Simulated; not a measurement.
Results of a calculation; reference values are marked as such.
Neutral oganesson, configuration [Rn] 5f14 6d8 7s2 7p6 6f2 (a chosen configuration; the ground configuration is not known). Level of theory: scalar-relativistic Kohn-Sham, LDA (Slater exchange, Perdew-Wang correlation), spin-polarised, spherical densities, finite nucleus; open shells are filled with parallel spins first (spin-orbit coupling, left out, can overturn this in heavy ions); Fermi nuclear charge, rms radius 6.14 fm (estimated from 0.836 A^(1/3) + 0.57 fm) (a radial shooting solver on a logarithmic mesh with Libxc functionals).

Normalised radial functions P(r) = r R(r), r in bohr:

r	7p down
0.001307	0.0050
0.001903	0.0087
0.002772	0.0149
0.004005	0.0247
0.005833	0.0401
0.008496	0.0620
0.01237	0.0877
0.01788	0.1064
0.02604	0.0961
0.03792	0.0285
0.05479	-0.0836
0.0798	-0.1426
0.1162	-0.0119
0.1693	0.1847
0.2446	0.0627
0.3562	-0.2526
0.5188	-0.0502
0.7556	0.3866
1.092	0.1190
1.59	-0.5643
2.316	-0.7516
3.373	-0.4278
4.873	-0.1217
7.098	-0.0146
10.34	-0.0006
14.94	0.0000
21.75	0.0000
31.68	0.0000
46.14	0.0000

7p down: eigenvalue -15.475 eV, 5 radial nodes at r = 0.0420, 0.119, 0.262, 0.538, 1.17 bohr, <r> = 2.39 bohr, 90 % of the charge inside 3.45 bohr.

Empty levels of this run are not shown, since the potential may be unsettled where no density lies.

The run behind this took 0.86 s (wall time) on one thread (processor not recorded).
